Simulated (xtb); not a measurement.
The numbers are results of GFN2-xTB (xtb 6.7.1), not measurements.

```
xtb start.xyz --ohess tight --gfn 2 --chrg 0 --uhf 0 --iterations 400

# start.xyz
6

C      1.671684     0.056600    -0.055811
C      0.487497    -0.192834    -0.185843
C     -0.948084    -0.471488    -0.348989
O     -1.578032    -0.124710     0.828236
H      2.714426     0.258626     0.059124
H     -2.347491     0.473806     0.733109
```

Output:

```
[...]
          :  unpaired electrons                  0          :
          ...................................................

 iter      E             dE          RMSdq      gap      omega  full diag
   1    -11.5080957 -0.115081E+02  0.487E-05    1.49       0.0  T
   2    -11.5080957  0.344258E-11  0.453E-05    1.49     900.3  T
   3    -11.5080957 -0.148148E-10  0.224E-05    1.49    1826.6  T

   *** convergence criteria satisfied after 3 iterations ***

         #    Occupation            Energy/Eh            Energy/eV
      -------------------------------------------------------------
         1        2.0000           -0.7271731             -19.7874
       ...           ...                  ...                  ...
         4        2.0000           -0.5729293             -15.5902
         5        2.0000           -0.5464261             -14.8690
         6        2.0000           -0.5331679             -14.5082
         7        2.0000           -0.4930461             -13.4165
         8        2.0000           -0.4330369             -11.7835
         9        2.0000           -0.4319145             -11.7530
        10        2.0000           -0.3487909              -9.4911 (HOMO)
        11                         -0.2939109              -7.9977 (LUMO)
        12                         -0.1642733              -4.4701
        13                         -0.1138711              -3.0986
        14                          0.0756654               2.0590
        15                          0.1318694               3.5883
       ...                                ...                  ...
        18                          1.3354131              36.3384
      -------------------------------------------------------------
                  HL-Gap            0.0548800 Eh            1.4934 eV
             Fermi-level           -0.3213509 Eh           -8.7444 eV


         :::::::::::::::::::::::::::::::::::::::::::::::::::::
         ::                     SUMMARY                     ::
         :::::::::::::::::::::::::::::::::::::::::::::::::::::
         :: total energy             -11.319699078219 Eh    ::
         :: gradient norm              0.008767454133 Eh/a0 ::
         :: HOMO-LUMO gap              1.493359663185 eV    ::
         ::.................................................::
         :: SCC energy               -11.508096540738 Eh    ::
         :: -> isotropic ES            0.011796771695 Eh    ::
         :: -> anisotropic ES          0.001311967438 Eh    ::
         :: -> anisotropic XC          0.010303290435 Eh    ::
         :: -> dispersion             -0.002209114389 Eh    ::
         :: repulsion energy           0.188397462519 Eh    ::
         :: add. restraining           0.000000000000 Eh    ::
         :: total charge              -0.000000000000 e     ::
         :::::::::::::::::::::::::::::::::::::::::::::::::::::

           -------------------------------------------------
          |                Numerical Hessian                |
           -------------------------------------------------
step length          :   0.00500
SCC accuracy         :   0.30000
Hessian scale factor :   1.00000
frozen atoms in %    :   0.00000    0
RMS gradient         :   0.00877 !! INCOMPLETELY OPTIMIZED GEOMETRY !!
estimated CPU  time      0.00 min
estimated wall time      0.00 min

writing file <hessian>.

 projected vibrational frequencies (cm⁻¹)
eigval :       -0.00    -0.00     0.00     0.00     0.00     0.00
eigval :      140.57   158.82   489.93   605.22   627.13   740.78
eigval :      958.53  1248.13  1317.36  2103.91  3372.53  3414.35
           -------------------------------------------------
          |                Property Printout                |
           -------------------------------------------------

    * Orbital Energies and Occupations

         #    Occupation            Energy/Eh            Energy/eV
      -------------------------------------------------------------
         1        2.0000           -0.7271730             -19.7874
         2        2.0000           -0.6448313             -17.5468
         3        2.0000           -0.6085251             -16.5588
         4        2.0000           -0.5729293             -15.5902
         5        2.0000           -0.5464260             -14.8690
         6        2.0000           -0.5331678             -14.5082
         7        2.0000           -0.4930461             -13.4165
         8        2.0000           -0.4330370             -11.7835
         9        2.0000           -0.4319145             -11.7530
        10        2.0000           -0.3487908              -9.4911 (HOMO)
        11                         -0.2939108              -7.9977 (LUMO)
        12                         -0.1642733              -4.4701
        13                         -0.1138711              -3.0986
        14                          0.0756654               2.0590
        15                          0.1318694               3.5883
        16                          0.3007536               8.1839
        17                          0.4090982              11.1321
        18                          1.3354131              36.3384
      -------------------------------------------------------------
                  HL-Gap            0.0548799 Eh            1.4934 eV
             Fermi-level           -0.3213508 Eh           -8.7444 eV

     #   Z          covCN         q      C6AA      α(0)
     1   6 C        1.910    -0.081    33.335     9.324
     2   6 C        1.967    -0.001    31.104     9.006
     3   6 C        1.836    -0.017    31.624     9.085
     4   8 O        1.665    -0.282    18.698     5.838
     5   1 H        0.928     0.081     1.967     2.193
     6   1 H        0.804     0.301     0.718     1.331

 Mol. C6AA /au·bohr⁶  :        551.752462
 Mol. C8AA /au·bohr⁸  :      13986.671988
 Mol. α(0) /au        :         36.776867

Wiberg/Mayer (AO) data.
largest (>0.10) Wiberg bond orders for each atom

 ---------------------------------------------------------------------------
     #   Z sym  total        # sym  WBO       # sym  WBO       # sym  WBO
 ---------------------------------------------------------------------------
     1   6 C    3.917 --     2 C    2.655     5 H    0.970     3 C    0.201
     2   6 C    3.965 --     1 C    2.655     3 C    1.267
     3   6 C    2.846 --     4 O    1.364     2 C    1.267     1 C    0.201
     4   8 O    2.358 --     3 C    1.364     6 H    0.888
     5   1 H    0.993 --     1 C    0.970
     6   1 H    0.909 --     4 O    0.888
 ---------------------------------------------------------------------------

Topologies differ in total number of bonds
Writing topology from bond orders to xtbtopo.mol

molecular dipole:
                 x           y           z       tot (Debye)
 q only:       -0.416       0.033      -0.008
   full:       -0.356       0.002       0.335       1.243
molecular quadrupole (traceless):
                xx          xy          yy          xz          yz          zz
 q only:        5.708      -0.059      -2.697      -0.660       0.083      -3.011
  q+dip:       10.886       0.105      -4.557      -1.072       0.260      -6.330
   full:        8.347       0.079      -2.467      -1.506       0.460      -5.880

           -------------------------------------------------
          |                Geometry Summary                 |
           -------------------------------------------------

      molecular mass/u    :       54.0474941
   center of mass at/Å    :       -0.1601021      -0.0129625       0.1367846
  moments of inertia/u·Å² :        0.6911902E+01   0.1041855E+03   0.1110664E+03
rotational constants/cm⁻¹ :        0.2438928E+01   0.1618040E+00   0.1517798E+00

 * 3 selected distances

     #   Z          #   Z                                           value/Å
     1   6 C        2   6 C                                       1.2137206
     3   6 C        4   8 O                                       1.3233697 (max)
     4   8 O        6   1 H                                       0.9695548 (min)

 * 3 distinct bonds (by element types)

   Z      Z             #   av. dist./Å        max./Å        min./Å
   6 C    6 C           1     1.2137206     1.2137206     1.2137206
   1 H    8 O           1     0.9695548     0.9695548     0.9695548
   6 C    8 O           1     1.3233697     1.3233697     1.3233697

           -------------------------------------------------
          |               Frequency Printout                |
           -------------------------------------------------
 projected vibrational frequencies (cm⁻¹)
eigval :       -0.00    -0.00     0.00     0.00     0.00     0.00
eigval :      140.57   158.82   489.93   605.22   627.13   740.78
eigval :      958.53  1248.13  1317.36  2103.91  3372.53  3414.35
 reduced masses (amu)
   1: 12.79   2: 13.16   3: 12.04   4: 10.89   5: 12.72   6: 13.25   7: 12.14   8:  9.50
   9:  7.75  10:  7.18  11:  4.29  12:  2.95  13: 10.50  14:  5.10  15: 12.46  16: 11.23
  17:  2.34  18:  1.85
 IR intensities (km·mol⁻¹)
   1:  0.63   2:  0.53   3:  1.25   4:  0.46   5:  0.01   6:  0.44   7: 10.85   8: 12.01
   9: 41.80  10:  3.16  11: 38.77  12: 51.45  13: 36.74  14:155.97  15:247.70  16: 19.80
  17:  5.09  18: 30.86
 Raman intensities (Ä⁴*amu⁻¹)
   1:  0.00   2:  0.00   3:  0.00   4:  0.00   5:  0.00   6:  0.00   7:  0.00   8:  0.00
   9:  0.00  10:  0.00  11:  0.00  12:  0.00  13:  0.00  14:  0.00  15:  0.00  16:  0.00
Molecule has no symmetry elements
It seems to be the C1 point group
  17:  0.00  18:  0.00
 output can be read by thermo (or use thermo option).
 writing <g98.out> molden fake output.
 recommended (thermochemical) frequency scaling factor: 1.0
           -------------------------------------------------
          |             Thermodynamic Functions             |
           -------------------------------------------------

c1  symmetry found (for desy threshold:  0.10E+00) used in thermo

          ...................................................
          :                      SETUP                      :
          :.................................................:
          :  # frequencies                          12      :
          :  # imaginary freq.                       0      :
          :  linear?                             false      :
          :  only rotor calc.                    false      :
          :  symmetry                               c1      :
          :  rotational number                       1      :
          :  scaling factor                  1.0000000      :
          :  rotor cutoff                   50.0000000 cm⁻¹ :
          :  imag. cutoff                  -20.0000000 cm⁻¹ :
          :.................................................:

    mode    ω/cm⁻¹     T·S(HO)/kcal·mol⁻¹    T·S(FR)/kcal·mol⁻¹   T·S(vib)
   ------------------------------------------------------------------------
       1    140.57    -0.83367 ( 98.42%)    -0.74986 (  1.58%)    -0.83235
       2    158.82    -0.76438 ( 99.03%)    -0.71374 (  0.97%)    -0.76389
   ------------------------------------------------------------------------

   temp. (K)  partition function   enthalpy   heat capacity  entropy
                                   cal/mol     cal/K/mol   cal/K/mol   J/K/mol
 298.15  VIB   4.85                 1247.234      8.552      7.316
         ROT  0.216E+05              888.752      2.981     22.815
         INT  0.105E+06             2135.987     11.533     30.131
         TR   0.384E+27             1481.254      4.968     37.867
         TOT                        3617.2405    16.5008    67.9977   284.5022

       T/K    H(0)-H(T)+PV         H(T)/Eh          T*S/Eh         G(T)/Eh
   ------------------------------------------------------------------------
    298.15    0.576444E-02    0.403408E-01    0.323079E-01    0.803292E-02
   ------------------------------------------------------------------------

         :::::::::::::::::::::::::::::::::::::::::::::::::::::
         ::                  THERMODYNAMIC                  ::
         :::::::::::::::::::::::::::::::::::::::::::::::::::::
         :: total free energy         -11.311666158939 Eh   ::
         ::.................................................::
         :: total energy              -11.319699078219 Eh   ::
         :: zero point energy           0.034576365222 Eh   ::
         :: G(RRHO) w/o ZPVE           -0.026543445943 Eh   ::
         :: G(RRHO) contrib.            0.008032919279 Eh   ::
         :::::::::::::::::::::::::::::::::::::::::::::::::::::

optimized geometry written to: xtbopt.xyz

           -------------------------------------------------
          | TOTAL ENERGY              -11.319699078219 Eh   |
          | TOTAL ENTHALPY            -11.279358273310 Eh   |
          | TOTAL FREE ENERGY         -11.311666158939 Eh   |
          | GRADIENT NORM               0.008767461022 Eh/α |
          | HOMO-LUMO GAP               1.493358907652 eV   |
           -------------------------------------------------
########################################################################
[WARNING] Runtime exception occurred
-1- hessian_numhess: Hessian on incompletely optimized geometry!
########################################################################

------------------------------------------------------------------------
```

Cost: roughly 0.10 core-seconds.
